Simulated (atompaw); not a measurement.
**Cutoff test, americium (Am), PAW (atompaw)**

```json
{
  "Element": "americium",
  "Generator": "atompaw 4.2.0.5",
  "Type": "PAW",
  "Functional": "LDA (PW92)",
  "Relativity": "scalar-relativistic",
  "Frozen core": "[Xe] 4f14 5d10 5f6",
  "Valence charge": "11",
  "Reference configuration": "6s2 6p6 6d0 7s0 7p0 (charge +3)",
  "Partial waves": "6s (bound): rc 2.55 bohr; 7s (bound, empty): rc 3.00 bohr; 6p (bound): rc 2.55 bohr; 7p (bound, empty): rc 3.00 bohr; 6d (bound, empty): rc 3.00 bohr; 6d channel at -1.35 Ry: rc 2.55 bohr",
  "Local potential": "bessel scheme, radius 2.75 bohr",
  "Core correction": "smooth core density matched at 1.50 bohr",
  "Augmentation charge": "gaussian compensation charge, radius 2.50 bohr; PAW radius 3.00 bohr; waves and projectors: custom rrkj gramschmidtortho"
}
```

The pseudo-atom Hamiltonian at the reference potential is diagonalised in spherical Bessel functions j_l(qr) that vanish at 20 bohr, with q² up to the cutoff. All-electron valence levels (Ry): 6s -5.7400, 7s -1.6939, 6p -3.5997, 7p -1.2011, 6d -1.7037.

How do the lowest levels (Ry) of each channel move with the cutoff, and are there ghosts?

```json
{"cutoff (Ry)": "8", "s #1": "-5.7377", "s #2": "-1.6937", "p #1": "-3.5476", "p #2": "-1.2007", "d #1": "-1.6968", "f #1": "-0.6906", "Σ f·Δε (mRy)": "317.3"}
{"cutoff (Ry)": "10", "s #1": "-5.7393", "s #2": "-1.6938", "p #1": "-3.5904", "p #2": "-1.2008", "d #1": "-1.7024", "f #1": "-0.6910", "Σ f·Δε (mRy)": "57.1"}
{"cutoff (Ry)": "15", "s #1": "-5.7397", "s #2": "-1.6939", "p #1": "-3.5992", "p #2": "-1.2011", "d #1": "-1.7035", "f #1": "-0.6910", "Σ f·Δε (mRy)": "3.4"}
{"cutoff (Ry)": "18", "s #1": "-5.7399", "s #2": "-1.6939", "p #1": "-3.5994", "p #2": "-1.2011", "d #1": "-1.7037", "f #1": "-0.6910", "Σ f·Δε (mRy)": "2.0"}
{"cutoff (Ry)": "25", "s #1": "-5.7399", "s #2": "-1.6939", "p #1": "-3.5997", "p #2": "-1.2011", "d #1": "-1.7037", "f #1": "-0.6910", "Σ f·Δε (mRy)": "0.4"}
{"cutoff (Ry)": "30", "s #1": "-5.7399", "s #2": "-1.6939", "p #1": "-3.5997", "p #2": "-1.2011", "d #1": "-1.7037", "f #1": "-0.6910", "Σ f·Δε (mRy)": "0.3"}
{"cutoff (Ry)": "400", "s #1": "-5.7400", "s #2": "-1.6939", "p #1": "-3.5997", "p #2": "-1.2011", "d #1": "-1.7037", "f #1": "-0.6910", "Σ f·Δε (mRy)": "0.0"}
```

Result: no extra level below or beside the all-electron valence levels (s, p, d, f tested); 10 mRy is reached at 12 Ry and 1 mRy at 21 Ry.

Timing: the atompaw run behind this took 11 s on one thread (processor not recorded).
